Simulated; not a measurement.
Reactions of `BOC(F)=CC`.

Program: an electronic-structure code. Geometries: PBE0-D4/def2-TZVP. ΔE: electronic, gas phase. CBS: MP2 limit from def2 TZ/QZ plus the TZ coupled-cluster correction, frozen cores. This one scheme is used for every species. Double bonds are as drawn, so ΔE can hold a change between cis and trans. One conformer a species, not always the lowest.

**Question.** Order these by ΔE at CCSD(T)/CBS, lowest first. (Best estimate.)
A. `BO/C(F)=C/C` + NH₃ → `C/C=C(\N)F` + `BO`
B. `BO/C(F)=C/C` + `CC1C=N1` → `BC1C=N1` + `C/C=C(\F)OC`
C. `BO/C(F)=C/C` + `C=C(N)OC` → `BOC(=C)N` + `C/C=C(\F)OC`
D. `BO/C(F)=C/C` + CH₃SH → `C/C=C(\F)SC` + `BO`

**Answer.** D (-8.2 kcal/mol), A (-5.2 kcal/mol), C (+2.4 kcal/mol), B (+39.8 kcal/mol).

Largest T1 diagnostic: 0.014, for `BOC(=C)N`.

Wall times of runs on species here: PBE0-D4/def2-TZVP vibrational analysis (7 runs), 7.5 s to 3.6 min each. They ran on 2 to 4 threads of various AMD EPYC, Arm Neoverse and Intel Xeon processors (where recorded). Some shared hosts; development build.
